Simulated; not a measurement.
These are the eigenvalues of the occupied orbitals of an atom or ion with whole-number occupations (eV). All-electron calculation, scalar-relativistic Kohn-Sham, PBE, spin-polarised, spherical densities, point nucleus. Program: a radial shooting solver on a logarithmic mesh with Libxc functionals.

| orbital | eigenvalue |
|---|---|
| 1s up | -98684.61 |
| 1s down | -98684.53 |
| 2s up | -17995.58 |
| 2s down | -17995.55 |
| 2p up | -15256.96 |
| 2p down | -15256.90 |
| 3s up | -4437.192 |
| 3s down | -4437.142 |
| 3p up | -3663.175 |
| 3p down | -3663.119 |
| 3d up | -2923.526 |
| 3d down | -2923.474 |
| 4s up | -1081.821 |
| 4s down | -1081.738 |
| 4p up | -828.5129 |
| 4p down | -828.4248 |
| 4d up | -550.8062 |
| 4d down | -550.7075 |
| 4f up | -248.1413 |
| 4f down | -248.0320 |
| 5s up | -233.0123 |
| 5s down | -232.7740 |
| 5p up | -159.0920 |
| 5p down | -158.8500 |
| 5d up | -77.4861 |
| 5d down | -76.9760 |
| 6s up | -51.8848 |
| 6s down | -49.6022 |
| 6p up | -35.6349 |

Which element is it, and in what charge state? The configuration may be excited.

Answer. Z = 86, radon, charge +3: Rn3+ in [Hg] 6p(up 3, down 0). The list shows which subshells hold electrons but not how many an open one holds; the 1s level, -3626.6 hartree, gives Z - s = 85.2 by -(Z - s)^2/2, which with screening and relativity narrows Z to a few neighbours, and the depths of the outer levels then fix element, charge and occupations together.

Timing: the run behind this needed 0.36 s (wall time) on one thread (processor not recorded).
